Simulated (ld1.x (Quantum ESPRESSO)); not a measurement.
Building the TM potential for Mn (Z = 25) (LDA (PZ), scalar-relativistic).

- Element: manganese
- Generator: ld1.x (Quantum ESPRESSO) 7.5
- Type: norm-conserving Troullier–Martins (Kleinman–Bylander form)
- Functional: LDA (PZ)
- Relativity: scalar-relativistic
- Frozen core: [Ne]
- Valence charge: 15
- Reference configuration: 3s2 3p6 3d5 4s2 4p0
- Partial waves: 3p (bound): rc 1.40 bohr; 3d (bound): rc 1.65 bohr; 3s (bound): rc 0.80 bohr
- Local potential: the s channel
- Core correction: a·sin(br)/r model core inside 0.75 bohr

Occupied shells without a wave of their own: 4s. They enter only through the test configuration that unscreens the potential, and ld1.x also counts them in the model core charge.

All-electron outer shells of the reference configuration (LDA (PZ), scalar-relativistic, ld1.x):

```json
{"shell": "2s", "level (eV)": "-742.21", "outermost node (bohr)": "0.08", "outermost maximum (bohr)": "0.23"}
{"shell": "2p", "level (eV)": "-629.78", "outermost node (bohr)": "–", "outermost maximum (bohr)": "0.19"}
{"shell": "3s", "level (eV)": "-85.40", "outermost node (bohr)": "0.34", "outermost maximum (bohr)": "0.74"}
{"shell": "3p", "level (eV)": "-54.49", "outermost node (bohr)": "0.31", "outermost maximum (bohr)": "0.75"}
{"shell": "3d", "level (eV)": "-7.01", "outermost node (bohr)": "–", "outermost maximum (bohr)": "0.75"}
{"shell": "4s", "level (eV)": "-5.29", "outermost node (bohr)": "1.06", "outermost maximum (bohr)": "2.47"}
{"shell": "4p", "level (eV)": "-1.47", "outermost node (bohr)": "1.16", "outermost maximum (bohr)": "3.38"}
```

Calculated quality:

- Cutoffs needed: 180 Ry and over 300 Ry (the cutoffs (Ry, on a coarse ladder) from which the occupation-weighted sum of valence levels, in a spherical-Bessel basis at the reference potential, stays within 10 and 1 mRy of its value at 400 Ry)
- Ghost test: no extra level below or beside the all-electron valence levels (p, d, s, f tested) (spherical-Bessel basis up to 400 Ry, 20 bohr box)
- Largest excitation error: -1450 meV (all-electron minus pseudo) for 3s2 3p6 3d3 4s0 4p0, out of 7 test configurations

ld1.x takes every shell without a wave as core, so the model core holds the 4s electrons as well and exchange and correlation see them twice. This cancels in the reference configuration, but the file is broken for other ones, and its errors say nothing about a proper core correction.

Generation and tests took about 2.4 s on one core of a shared server CPU.
